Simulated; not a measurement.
Species: Cm I. Configuration: [Rn] 5f7 6d1 7s2. Method: scalar-relativistic Kohn-Sham, LDA (Slater exchange, Perdew-Wang correlation), spin-unpolarised, spherical densities, finite nucleus; Fermi nuclear charge, rms radius 5.8153 fm; hard spherical wall at 5 bohr; computed with a radial shooting solver on a logarithmic mesh with Libxc functionals.

Unscreened Slater integrals over Kohn-Sham orbitals (hartree). Empty in this configuration: 7p.

| integral | value |
|---|---|
| F0(6d,6d) | 0.35926 |
| F2(6d,6d) | 0.19792 |
| F4(6d,6d) | 0.13343 |
| F0(6d,7s) | 0.32578 |
| G2(6d,7s) | 0.13799 |
| F0(6d,5f) | 0.43430 |
| F2(6d,5f) | 0.14141 |
| F4(6d,5f) | 0.074749 |
| G1(6d,5f) | 0.084267 |
| G3(6d,5f) | 0.061840 |
| G5(6d,5f) | 0.046140 |
| F0(6d,6p) | 0.41342 |
| F2(6d,6p) | 0.19466 |
| G1(6d,6p) | 0.20927 |
| G3(6d,6p) | 0.13059 |
| F0(6d,7p) | 0.31148 |
| F2(6d,7p) | 0.15333 |
| G1(6d,7p) | 0.093035 |
| G3(6d,7p) | 0.079552 |
| F0(7s,7s) | 0.30632 |
| F0(7s,5f) | 0.37184 |
| G3(7s,5f) | 0.029182 |
| F0(7s,6p) | 0.35659 |
| G1(7s,6p) | 0.047677 |
| F0(7s,7p) | 0.29532 |
| G1(7s,7p) | 0.18390 |
| F0(5f,5f) | 0.74080 |
| F2(5f,5f) | 0.36242 |
| F4(5f,5f) | 0.23486 |
| F6(5f,5f) | 0.17181 |
| F0(5f,6p) | 0.59633 |
| F2(5f,6p) | 0.26411 |
| G2(5f,6p) | 0.17904 |
| G4(5f,6p) | 0.13059 |
| F0(5f,7p) | 0.35944 |
| F2(5f,7p) | 0.095211 |
| G2(5f,7p) | 0.031042 |
| G4(5f,7p) | 0.028295 |
| F0(6p,6p) | 0.53107 |
| F2(6p,6p) | 0.28857 |
| F0(6p,7p) | 0.34167 |
| F2(6p,7p) | 0.12052 |
| G0(6p,7p) | 0.027152 |
| G2(6p,7p) | 0.039330 |
| F0(7p,7p) | 0.28751 |
| F2(7p,7p) | 0.16505 |

Derived for the open shells (J is the average intra-shell exchange parameter used in DFT+U). 5f: F4/F2 = 0.648, F6/F2 = 0.474, J = (286 F2 + 195 F4 + 250 F6)/6435 = 0.02990 hartree. 6d: Racah B = F2/49 - 5 F4/441 = 0.002526 hartree, C = 35 F4/441 = 0.01059 hartree, C/B = 4.19, F4/F2 = 0.674, J = (F2 + F4)/14 = 0.02367 hartree.

The run behind this took 0.19 s (wall time) on one thread (processor not recorded).
